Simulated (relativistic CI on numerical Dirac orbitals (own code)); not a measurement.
# Forbidden lines of No L

Calculated at this level of theory: Dirac-Coulomb-Breit CI, orbitals from a KLI potential per configuration, model QED, unscaled Slater integrals (own radial code, finite nucleus).

Configurations in the expansion (outside the closed core [Ar] 3d10 4p6 4d10): 4s2 4f7, 4s2 4f6 5s, 4s2 4f5 5s2, 4s 4f8, 4f9, 4f7 5s2. Levels of other configurations are missing.

| λ vac (Å) | Lower | Upper | Type | A (s⁻¹) | gf | Branching (%) |
| --- | --- | --- | --- | --- | --- | --- |
| 421.18 | 4s2 4f7 8S°_7/2 [2] | 4s2 4f7 6P°_5/2 [22] | M1 | 1.59e+05 | 2.53e-05 | 46.7 |
| 454.25 | 4s2 4f7 8S°_7/2 [2] | 4s2 4f7 6D°_9/2 [20] | M1 | 6.71e+04 | 2.08e-05 | 35.2 |
| 521.15 | 4s2 4f7 4D°_7/2 [1] | 4s2 4f7 4H°_9/2 [4] | M1 | 9.80e+04 | 3.99e-05 | 97.3 |
| 521.16 | 4s2 4f7 4D°_7/2 [1] | 4s2 4f7 4D°_5/2 [3] | M1 | 2.09e+05 | 5.12e-05 | 100.0 |
| 527.56 | 4s2 4f7 4H°_9/2 [4] | 4s2 4f7 6D°_7/2 [24] | M1 | 3.59e+04 | 1.20e-05 | 18.2 |
| 551.79 | 4s2 4f7 4H°_9/2 [4] | 4s2 4f7 6I°_11/2 [23] | M1 | 8.82e+04 | 4.83e-05 | 66.1 |
| 552.86 | 4s2 4f7 8S°_7/2 [2] | 4s2 4f7 2F°_7/2 [17] | M1 | 1.88e+05 | 6.88e-05 | 93.1 |
| 555.68 | 4s2 4f7 4K°_17/2 [5] | 4s2 4f7 6I°_15/2 [25] | M1 | 5.87e+04 | 4.35e-05 | 58.5 |
| 559.65 | 4s2 4f7 4D°_5/2 [3] | 4s2 4f7 6P°_5/2 [22] | M1 | 1.51e+05 | 4.26e-05 | 44.5 |
| 598.52 | 4s2 4f7 8S°_7/2 [2] | 4s2 4f7 4F°_7/2 [15] | M1 | 9.94e+04 | 4.27e-05 | 92.3 |
| 619.59 | 4s2 4f7 4H°_9/2 [4] | 4s2 4f7 6D°_9/2 [20] | M1 | 7.93e+04 | 4.56e-05 | 41.6 |
| 629.48 | 4s2 4f7 2H°_11/2 [7] | 4s2 4f7 6I°_13/2 [26] | M1 | 5.70e+04 | 4.74e-05 | 60.2 |
| 634.52 | 4s2 4f7 4K°_17/2 [5] | 4s2 4f7 6I°_17/2 [21] | M1 | 1.28e+05 | 1.39e-04 | 96.3 |
| 640.29 | 4s2 4f7 4D°_7/2 [6] | 4s2 4f7 6D°_7/2 [24] | M1 | 1.21e+05 | 5.94e-05 | 61.4 |
| 659.04 | 4s2 4f7 2I°_13/2 [8] | 4s2 4f7 6I°_15/2 [25] | M1 | 3.53e+04 | 3.67e-05 | 35.1 |
| 714.96 | 4s2 4f7 2I°_13/2 [8] | 4s2 4f7 6I°_11/2 [23] | M1 | 2.77e+04 | 2.54e-05 | 20.7 |
| 751.10 | 4s2 4f7 4D°_7/2 [1] | 4s2 4f7 8S°_7/2 [2] | M1 | 1.24e+05 | 8.42e-05 | 100.0 |
| 781.10 | 4s2 4f7 4D°_7/2 [6] | 4s2 4f7 6D°_9/2 [20] | M1 | 1.90e+04 | 1.74e-05 | 10.0 |
| 787.70 | 4s2 4f7 2H°_11/2 [7] | 4s2 4f7 6D°_9/2 [20] | M1 | 2.13e+04 | 1.98e-05 | 11.2 |
| 1085.6 | 4s2 4f7 8S°_7/2 [2] | 4s2 4f7 4D°_7/2 [6] | M1 | 1.86e+04 | 2.63e-05 | 71.8 |

Terms are leading LS components. Brackets give the number of a level in order of energy, since labels repeat. The list gives strong lines, with weight on those to low levels, among the lowest 200 of 2202 levels, so that lines to higher ones, which can be the strongest, are missing. Levels whose partners in the same complex of configurations lie outside the list can be far off, and so can their lines. Rates are taken at the computed energies, electric ones in the length gauge.

At this charge energies of transitions that change n are usually good to better than 1 %, and those within a shell (Δn = 0) to a few per cent.

LS names give the leading component of a level, which can be under half, so a name can repeat, a term be missing and a line seem to break the LS rules.

The run behind this needed 1 s of wall time on one thread (processor not recorded).
